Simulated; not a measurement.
Born–Oppenheimer molecular dynamics of ClFGeH2 (5 atoms, charge 0, multiplicity 1). It starts at the highest image of a converged band, a first-order saddle point between two minima.

Level of theory: RKS PBE/def2-SVP.

```json
{
 "ensemble": "NVE (velocity Verlet)",
 "time step": "0.5 fs",
 "steps asked": "200",
 "starting velocities drawn for": "100 K",
 "seed": "11924"
}
```

First frame:

```xyz
5
Properties=species:S:1:pos:R:3
Ge -0.263 0.043 0.343
H 0.974 -0.068 1.413
F 1.770 -0.006 0.361
H -0.576 1.214 -0.655
Cl -0.905 -1.730 -0.755
```

(1) What does the run give?

(2) What happens to the structure?

(3) How do temperature and energy run in time?

Answers

(1) The run went to its last step.

* steps done: 200
* time covered: 100 fs
* mean temperature over the second half: 2806 K
* spread of the potential energy over the second half: 76.9 meV per atom
* mean potential energy of the second half above the start: -209.9 meV per atom

The conserved energy stayed within 0.27 meV per atom of its start (net change -0.11 meV per atom), so the integration is sound. The kinetic energy rose, since the run started high on the potential surface and went downhill. A run of 0.1 ps of so small a system gives no equilibrium averages. The orbitals stay closed-shell, which can raise the energy where a bond breaks towards radicals; this wasn't checked here.

(2) Between its relaxed ends the band would form H2–F3 and break Ge1–H2, Ge1–F3. These pairs go: H2–F3 1.32 → 2.69 Å, Ge1–H2 1.64 → 1.52 Å, Ge1–F3 2.03 → 1.61 Å. In the last frame they stand as before the step (other bonds may differ from the relaxed reactants and products). It ends as one piece, ClFGeH2. Pairs count as bonded within 1.25 times the sum of covalent radii (0.12 Å more for H–H). This is one draw of velocities; another would differ in detail.

(3) 
```json
{"time (fs)": "0", "T (K)": "100", "potential energy less start (eV)": "0.000", "conserved less start (meV/atom)": "0.00"}
{"time (fs)": "8", "T (K)": "73", "potential energy less start (eV)": "0.011", "conserved less start (meV/atom)": "0.01"}
{"time (fs)": "16", "T (K)": "199", "potential energy less start (eV)": "-0.038", "conserved less start (meV/atom)": "0.03"}
{"time (fs)": "24", "T (K)": "2147", "potential energy less start (eV)": "-0.794", "conserved less start (meV/atom)": "0.05"}
{"time (fs)": "32", "T (K)": "4668", "potential energy less start (eV)": "-1.773", "conserved less start (meV/atom)": "-0.24"}
{"time (fs)": "40", "T (K)": "2474", "potential energy less start (eV)": "-0.921", "conserved less start (meV/atom)": "-0.13"}
{"time (fs)": "48", "T (K)": "1576", "potential energy less start (eV)": "-0.573", "conserved less start (meV/atom)": "-0.10"}
{"time (fs)": "56", "T (K)": "3587", "potential energy less start (eV)": "-1.353", "conserved less start (meV/atom)": "-0.15"}
{"time (fs)": "64", "T (K)": "3916", "potential energy less start (eV)": "-1.481", "conserved less start (meV/atom)": "-0.21"}
{"time (fs)": "72", "T (K)": "1465", "potential energy less start (eV)": "-0.529", "conserved less start (meV/atom)": "0.02"}
{"time (fs)": "80", "T (K)": "1635", "potential energy less start (eV)": "-0.595", "conserved less start (meV/atom)": "0.00"}
{"time (fs)": "88", "T (K)": "2513", "potential energy less start (eV)": "-0.936", "conserved less start (meV/atom)": "0.01"}
{"time (fs)": "96", "T (K)": "4157", "potential energy less start (eV)": "-1.574", "conserved less start (meV/atom)": "-0.25"}
```

Run time: 5.1 min on 1 thread of Arm Neoverse V1, on a shared host, peak memory 0.12 GiB.
